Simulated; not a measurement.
Results of a calculation; reference values are marked as such.
Cf12+, 86 electrons, occupied as [Hg] 5f3 6p3 (not the ground configuration).

Code: a radial shooting solver on a logarithmic mesh with Libxc functionals. Model: scalar-relativistic Kohn-Sham, PBEsol, spin-polarised, spherical densities, finite nucleus; open shells are filled with parallel spins first (spin-orbit coupling, left out, can overturn this in heavy ions); Fermi nuclear charge, rms radius 5.84 fm (estimated from 0.836 A^(1/3) + 0.57 fm).

Energy parts (eV):
part                       energy
total                  -894327.25
kinetic                1081188.57
electron-nucleus      -2272415.21
Hartree                 310877.20
exchange-correlation    -13977.80

Orbitals (lengths in bohr, moments of r in powers of bohr):
| orbital | occ. | eigenvalue (eV) | <r> |
|---|---|---|---|
| 1s up | 1 | -135662.9 | 0.01240 |
| 1s down | 1 | -135662.7 | 0.01240 |
| 2s up | 1 | -26180.44 | 0.05200 |
| 2s down | 1 | -26180.28 | 0.05200 |
| 2p up | 3 | -21285.53 | 0.04936 |
| 2p down | 3 | -21285.31 | 0.04936 |
| 3s up | 1 | -6907.635 | 0.1344 |
| 3s down | 1 | -6906.891 | 0.1344 |
| 3p up | 3 | -5568.363 | 0.1401 |
| 3p down | 3 | -5567.574 | 0.1401 |
| 3d up | 5 | -4514.879 | 0.1278 |
| 3d down | 5 | -4514.223 | 0.1278 |
| 4s up | 1 | -1983.854 | 0.2889 |
| 4s down | 1 | -1983.232 | 0.2889 |
| 4p up | 3 | -1546.960 | 0.3139 |
| 4p down | 3 | -1546.371 | 0.3138 |
| 4d up | 5 | -1145.899 | 0.3244 |
| 4d down | 5 | -1145.249 | 0.3243 |
| 4f up | 7 | -735.6582 | 0.3149 |
| 4f down | 7 | -734.8106 | 0.3148 |
| 5s up | 1 | -617.5926 | 0.5856 |
| 5s down | 1 | -615.2074 | 0.5847 |
| 5p up | 3 | -476.3445 | 0.6582 |
| 5p down | 3 | -473.4975 | 0.6567 |
| 5d up | 5 | -337.0908 | 0.7470 |
| 5d down | 5 | -333.6679 | 0.7436 |
| 6s up | 1 | -244.2115 | 1.150 |
| 6s down | 1 | -238.4685 | 1.148 |
| 5f up | 3 | -203.5432 | 0.9131 |
| 6p up | 3 | -199.2237 | 1.310 |
| 5f down | 0 | -199.1374 | 0.9054 |
| 6p down | 0 | -193.4211 | 1.315 |

The highest occupied level is 6p up at -199.22 eV. The spin density at the nucleus is -107.72 e/bohr^3 (1s -12.88, 2s 1.09, 3s -13.67, 4s 16.42, 5s -56.29, 6s -42.39). The electron density at the nucleus is 1.148e+07 e/bohr^3 (large components only). Summed over all electrons, <r^2> = 25.50 bohr^2, which gives a Langevin (diamagnetic) susceptibility term of -20.2 x 10^-6 cm^3/mol.

Cost: the run behind this took 0.3 s on one thread (processor not recorded).
